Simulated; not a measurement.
**Calibrating r2SCAN-D4/def2-TZVPP on molecular compounds of Zr**

The vertical ionisation energy (cation less neutral) in eV of 8 molecular compounds of Zr: x at r2SCAN-D4/def2-TZVPP, y at CCSD(T)/def2-TZVPP. Shapes, held fixed at every level: PBE0-D4/def2-TZVP. Flexible molecules stand in one conformer, not always the lowest. Programs: an electronic-structure code.

| molecule | x (eV) | y (eV) |
| --- | --- | --- |
| Zr(CH3)4 | 8.83 | 9.43 |
| C2H7Cl2NOZr (SMILES C[NH][Zr]([Cl])([Cl])[O]C) | 8.84 | 9.20 |
| Zr(SeH)3F | 8.88 | 9.33 |
| Zr(CH3)(OH)3 | 8.98 | 9.21 |
| C3H5FO2Zr (SMILES C#[C][Zr]([OH])([F])[O]C) | 9.57 | 10.20 |
| CH3ClF2SZr (SMILES C[S][Zr]([F])([F])[Cl]) | 9.65 | ? |
| Zr(CH3)(OH)F2 | 9.92 | 10.14 |
| C2H6ClFO2Zr (SMILES CC[O][Zr]([OH])([F])[Cl]) | 10.06 | 10.91 |

Q: Fit y = c + s·x to the known rows and predict y for CH3ClF2SZr.

A: 
1. Means of the 7 rows: x = 9.2971, y = 9.774.
2. Σ(Δx)² = 1.7461, Σ(Δx·Δy) = 1.998, so the slope is 1.998/1.7461 = 1.1443.
3. Intercept: 9.774 − (1.1443) × 9.2971 = -0.865. The largest residual of the fit is 0.35.
4. CH3ClF2SZr: -0.865 + 1.1443 × 9.65 = 10.18 eV.

CCSD(T)/def2-TZVPP gives 9.76 eV, so the prediction is off by +0.42 eV, about the largest residual. Uncorrected, r2SCAN-D4/def2-TZVPP misses CH3ClF2SZr by -0.11 eV, and the other rows by 0.48 on average. The line makes this one worse. Left out in turn, the other rows are missed by 0.26 eV on average. Cations run unrestricted. For atoms past krypton def2 sets carry core potentials with scalar relativity. Relativity is left out for Se. Outer-core shells of Se, Zr are correlated, in sets that cover them unevenly.

Run times: 16 timed runs behind this (inputs of 8 to 17 atoms) needed 2.6 s to 6.6 min of wall time each (median 7.5 s), on 2 to 4 threads of AMD EPYC 7R13 or Arm Neoverse V1 (where recorded), plus one NVIDIA H100 GPU for 13 of the runs. Some hosts and some GPUs were shared, and the program was a development build.
